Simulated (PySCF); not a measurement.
Deuteron quadrupole couplings in `C=CC1=CC=C(C)C(=C)C=C1`

Species: C₁₁H₁₂.
Structure used (GFN2-xTB), in Å, numbered top down from 1:
```xyz
23
C11H12 angstrom
C      3.8356    0.9312    0.1431
C      3.0018   -0.0094    0.5761
C      1.5975   -0.1592    0.2175
C      0.8467   -1.0369    0.9363
C     -0.5259   -1.3830    0.7621
C     -1.5224   -0.6874    0.1750
C     -2.9057   -1.2706    0.1548
C     -1.3821    0.6359   -0.4398
C     -2.3714    1.5368   -0.4334
C     -0.1696    0.8958   -1.2110
C      1.0961    0.5640   -0.9278
H      3.5411    1.7042   -0.5459
H      4.8574    0.9663    0.4804
H      3.3663   -0.7339    1.2947
H      1.3550   -1.5960    1.7143
H     -0.8040   -2.3234    1.2269
H     -2.8806   -2.3455    0.3165
H     -3.5123   -0.8237    0.9428
H     -3.3914   -1.0634   -0.7968
H     -3.2932    1.3864    0.0986
H     -2.2579    2.4845   -0.9320
H     -0.3435    1.4665   -2.1169
H      1.8576    0.8875   -1.6254
```

Level: PBE0/pcSseg-1 (PySCF, non-relativistic); Q(2H) = 0.00286 b; rigid geometry, the same for H and D, with no vibrational averaging.

**Question.** What are Vzz, η and χzz (234.96 MHz × Q × Vzz) at all hydrogens?

**Answer.** 
```
atom  bonded to  bond length (Å)  Vzz (au)     η  χzz (kHz)
 H12         C1            1.077    0.3375  0.06        227
 H13         C1            1.077    0.3383  0.05        227
 H14         C2            1.084    0.3193  0.08        215
 H15         C4            1.085    0.3161  0.09        212
 H16         C5            1.085    0.3153  0.09        212
 H17         C7            1.087    0.3142  0.04        211
 H18         C7            1.090    0.3106  0.02        209
 H19         C7            1.088    0.3108  0.03        209
 H20         C9            1.075    0.3422  0.07        230
 H21         C9            1.077    0.3381  0.07        227
 H22        C10            1.085    0.3172  0.07        213
 H23        C11            1.082    0.3200  0.08        215
```

**Question.** How does χzz go with the bond length over the 12 C–H bonds?

**Answer.** A straight-line fit has a slope of -15.3 kHz for each 0.01 Å, with a correlation coefficient of -0.98, over lengths from 1.075 to 1.090 Å. The longer bonds have the smaller couplings here.

**Question.** A static deuteron (I = 1) shows a doublet split by (3/2)χ, (3/4)χ(1 + η) and (3/4)χ(1 − η) with the field along z, y and x of the gradient. What are these for H22?

**Answer.** With |χ| = 213.2 kHz and η = 0.069: 320, 171 and 149 kHz, to first order and without motion.

Geometry: GFN2-xTB, one conformer, isolated molecule. GFN2-xTB bond lengths can be off by several hundredths of an ångström, more for odd bonds, and the gradients follow them. The small basis limits the accuracy of the gradients.

The PBE0/pcSseg-1 NMR shielding run behind this (23 atoms in its input) took 1.7 min (wall time) on one thread (processor not recorded).
